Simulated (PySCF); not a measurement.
The vertical singlet excitations below were computed for one of the candidates. Level of theory: PySCF 2.14.0, density-fitted response routines, TDDFT CAM-B3LYP/def2-SVPD, vertical, gas phase, core orbitals frozen in the response. Geometries: GFN2-xTB, one conformer each.

```csv
state,ν̃ (cm⁻¹),f,"main configurations (H = HOMO, L = LUMO)"
S1,47350,0.437,H→L (96%)
S2,48170,0.0000,"H→L+1 (76%), H→L+5 (9%)"
S3,54500,0.0040,"H→L+3 (51%), H→L+1 (17%), H→L+5 (13%)"
S4,57870,0.0023,"H→L+2 (64%), H-3→L (15%)"
S5,58080,0.0000,"H-3→L (76%), H→L+2 (9%)"
S6,60770,0.0032,"H→L+4 (64%), H→L+6 (10%)"
S7,62020,0.0006,"H-1→L (60%), H-5→L (32%)"
S8,62190,0.024,"H-2→L (39%), H-4→L (31%), H-3→L+1 (10%)"
```

Triplets computed (Tamm–Dancoff): 3.44, 5.72, 6.33 eV.

Problem. Which candidate is it? All have the formula C5H9NOSi.
A. `C[SiH2]c1ccc(o1)N`
B. `C/C=C(/C#N)O[SiH2]C`
C. `C#C/C(=N\[SiH3])[C@@H](C)O`

Solution. B. Its S1, at 5.87 eV, is the highest among the candidates; the nearest of the others has S1 at 5.13 eV. S1 is HOMO→LUMO (96%). Löwdin shares by element: HOMO carbon 49% or more, oxygen 18%, nitrogen 10% (atoms not listed hold the other 23%); LUMO carbon 62% or more, nitrogen 18% (atoms not listed hold the other 21%). At the same level the other candidates give, for their lowest levels:
- `C[SiH2]c1ccc(N)o1`: 5.13 eV (f 0.004); 5.31 eV (f 0.368); 6.02 eV (f 0.004); 6.25 eV (f 0.005); 6.49 eV (f 0.007); T1 3.60 eV; HOMO -6.83, LUMO 1.13 eV
- `C#C/C(=N\[SiH3])[C@@H](C)O`: 4.18 eV (f 0.001); 5.17 eV (f 0.006); 5.65 eV (f 0.032); 5.77 eV (f 0.194); 6.75 eV (f 0.000); T1 3.68 eV; HOMO -9.13, LUMO -0.78 eV

Conformer computed: `[CH3:1]/[CH:2]=[C:3](/[C:4]#[N:5])[O:6][SiH2:7][CH3:8]`: C2–C3–O6–Si7 180°, C3–O6–Si7–C8 180°.

Run times: 3 timed runs behind this (TDDFT CAM-B3LYP/def2-SVPD; inputs of 17 atoms) took 98 s to 2.1 min of wall time each, on one thread of Arm Neoverse N1 or Arm Neoverse V1. The hosts were shared, so the times are rough.
